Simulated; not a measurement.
Reactions of CH₃F₃OTi, SMILES `C[O][Ti]([F])([F])[F]`.

Computed with an electronic-structure code on PBE0-D4/def2-TZVP structures; ΔE is electronic, products minus reactants. CCSD(T)/CBS adds triple-zeta CCSD(T) − MP2 to the extrapolated MP2 energy (def2 sets, frozen cores). This one scheme is used for every species. Functionals use def2-TZVPP. Triplets are unrestricted, without spin–orbit coupling. def2 core potentials past Kr. For Ga, I, In, Se, Ti outer-core shells are correlated without core-valence functions, which leaves a few kJ/mol of doubt a bond. Scalar relativity is left out up to krypton. Each species was taken in one conformer, which may not be the lowest.

```json
{"reaction": "`C[O][Ti]([F])([F])[F]` + `N[SiH2]S` → `[F][Ti]([F])([F])[SH]` + `CO[SiH2]N`", "CCSD(T)/CBS(def2) (eV)": "0.14"}
{"reaction": "`C[O][Ti]([F])([F])[F]` + CH₃NH₂ → `C[NH][Ti]([F])([F])[F]` + CH₃OH", "CCSD(T)/CBS(def2) (eV)": "0.60"}
{"reaction": "`C[O][Ti]([F])([F])[F]` + HI → `[F][Ti]([F])([F])[I]` + CH₃OH", "CCSD(T)/CBS(def2) (eV)": "?"}
{"reaction": "`C[O][Ti]([F])([F])[F]` + `C[O][Ga]([OH])[SH]` → `C[O][Ga]([SH])[O]C` + `[OH][Ti]([F])([F])[F]`", "CCSD(T)/CBS(def2) (eV)": "0.26"}
{"reaction": "`C[O][Ti]([F])([F])[F]` → `[CH2]` (triplet) + `[OH][Ti]([F])([F])[F]`", "CCSD(T)/CBS(def2) (eV)": "4.13"}
{"reaction": "`C[O][Ti]([F])([F])[F]` + `[SeH][InH2]` → `C[Se][InH2]` + `[OH][Ti]([F])([F])[F]`", "CCSD(T)/CBS(def2) (eV)": "-0.26"}
{"reaction": "`C[O][Ti]([F])([F])[F]` + H₂O → `[OH][Ti]([F])([F])[F]` + CH₃OH", "CCSD(T)/CBS(def2) (eV)": "0.25"}
{"reaction": "`C[O][Ti]([F])([F])[F]` + `[Cl][In]([Cl])[SeH]` → `C[O][Ti]([F])([F])[SeH]` + `[F][In]([Cl])[Cl]`", "CCSD(T)/CBS(def2) (eV)": "1.33"}
{"reaction": "`C[O][Ti]([F])([F])[F]` + H₂S → `[F][Ti]([F])([F])[SH]` + CH₃OH", "CCSD(T)/CBS(def2) (eV)": "?"}
{"reaction": "`C[O][Ti]([F])([F])[F]` + `[CH3][Ga]([F])[F]` → `[CH3][Ti]([F])([F])[F]` + `C[O][Ga]([F])[F]`", "CCSD(T)/CBS(def2) (eV)": "?"}
```

(1) Fill in the missing values. (Best estimate.)

Largest T1 diagnostic: 0.025, for `[F][Ti]([F])([F])[SH]`.

## Answers

(1) The calculation gave: `C[O][Ti]([F])([F])[F]` + HI → `[F][Ti]([F])([F])[I]` + CH₃OH: +0.13 eV; `C[O][Ti]([F])([F])[F]` + H₂S → `[F][Ti]([F])([F])[SH]` + CH₃OH: +0.62 eV; `C[O][Ti]([F])([F])[F]` + `[CH3][Ga]([F])[F]` → `[CH3][Ti]([F])([F])[F]` + `C[O][Ga]([F])[F]`: +1.35 eV.

Wall-clock times of runs on species here (2 to 13 atoms): PBE0-D4/def2-TZVPP single point (23 runs), 0.2 to 17 s each on 2 to 4 threads, plus one NVIDIA H100 GPU for 2 of the runs; PBE0-D4/def2-TZVP relaxation (23 runs), 0.6 s to 6.5 min each on 2 to 4 threads, plus one NVIDIA H100 GPU for 4 of the runs; CCSD(T)/def2-TZVPP single point (23 runs), 0.3 s to 12 min each on 2 to 4 threads, plus one NVIDIA H100 GPU for 4 of the runs; PBE0-D4/def2-TZVP vibrational analysis (19 runs), 0.8 s to 7.5 min each on 2 to 4 threads. They ran on various AMD EPYC, Arm Neoverse and Intel Xeon processors (where recorded). Some hosts and some GPUs were shared with other jobs. The program was a development build.
